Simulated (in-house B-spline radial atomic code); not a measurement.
RPA and G0W0 for Ds IV (Ds3+), [Rn] 5f14 6d5 7s2, highest spin, as one setting changes: the share of exact exchange in the PBE hybrid start. A dash marks a level of low quasi-particle weight. Computed with an all-electron radial atomic-structure program (B-spline basis): all electrons, scalar-relativistic (spin-free one-electron X2C), finite nucleus, each spin shell either full or empty, empty states to l = 9 with an (l + 1/2)⁻⁴ tail; G0W0 by contour deformation at full frequency.

The configuration is carried over from the isoelectronic series.

Without the two-electron picture change, the correlation of inner shells comes somewhat too large for so heavy an element.

| share of exact exchange in the PBE hybrid start | mean-field level (eV) | G0W0 level (eV) | RPA correlation (Eh) |
| --- | --- | --- | --- |
| 0.2 | -35.82 | 7s down -39.87 | -10.391 |
| 0.3 | -36.16 | 7s down -39.85 | -10.32 |
| 0.4 | ? | ? | ? |
| 0.5 | ? | ? | ? |
| 0.6 | -37.17 | 7s down -39.64 | -10.142 |
| 0.7 | -37.51 | 7s down -39.57 | -10.086 |
| 0.8 | -37.84 | 7s down -39.51 | -10.032 |
| 0.9 | -38.18 | 7s down -39.45 | -9.9788 |
| 1 | -38.51 | 7s down -39.39 | -9.9267 |

(1) What belongs in the row for 0.5?

(2) What belongs in the row for 0.4?

Results:

(1) mean-field level (eV): -36.84; G0W0 level (eV): 7s down -39.71; RPA correlation (Eh): -10.199.

(2) mean-field level (eV): -36.50; G0W0 level (eV): 7s down -39.78; RPA correlation (Eh): -10.258.

Time and hardware: 8 timed runs behind this needed 15 to 18 s of wall time each (median 16 s), on one thread of AMD EPYC 9R45 (Zen 5). The hosts were shared with other jobs, which can slow a run.
